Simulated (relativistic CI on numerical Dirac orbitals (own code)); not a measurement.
**Pa3+: computed level list**

Method of calculation: Dirac-Coulomb-Breit CI, separate exchange-only KLI orbitals for each configuration, a model potential for QED, valence Slater integrals scaled by 0.8 (own radial code, finite nucleus).

Configuration list (outside the closed core [Rn]): 5f².

The lowest level is 5f² ³H4, with 90 % of that term; Hund's rules for 5f² give ³H with J = 4, in agreement.

```csv
No.,Configuration,Term,J,E (eV),%,Next component (%),Landé g
1,5f²,³H,4,0.0000,90,9 ¹G,0.820
2,5f²,³H,5,0.5226,100,,1.033
3,5f²,³F,2,0.5384,92,8 ¹D,0.694
4,5f²,¹G,4,0.8934,50,42 ³F,1.089
5,5f²,³F,3,0.9117,100,,1.083
6,5f²,³H,6,1.0034,97,3 ¹I,1.162
7,5f²,³F,4,1.5260,57,41 ¹G,1.140
8,5f²,¹D,2,1.9136,68,25 ³P,1.099
9,5f²,³P,0,2.1356,96,4 ¹S,
10,5f²,¹I,6,2.3092,97,3 ³H,1.004
11,5f²,³P,1,2.3340,100,,1.501
12,5f²,³P,2,2.6976,75,24 ¹D,1.372
13,5f²,¹S,0,4.8388,96,4 ³P,
```

Energies count from the lowest computed level.

The mean weight of the leading LS term, summed over parents, in these 13 levels is 86 %, and that of the leading jj configuration (from the same eigenvectors) 86 %.

One configuration and one scale for all Slater integrals: terms of lower spin can come out thousands of cm⁻¹ low, and their order can be wrong.

Landé's interval rule says that E(J) − E(J−1) = AJ with one A. For the ground term the intervals give A = 843.0, 646.3 cm⁻¹ for J = 5, 6; the multiplet is regular.

LS names give the leading component of a level, which can be under half, so a name can repeat, a term be missing and a line seem to break the LS rules.

The run behind this took 0.27 s on one thread (processor not recorded).
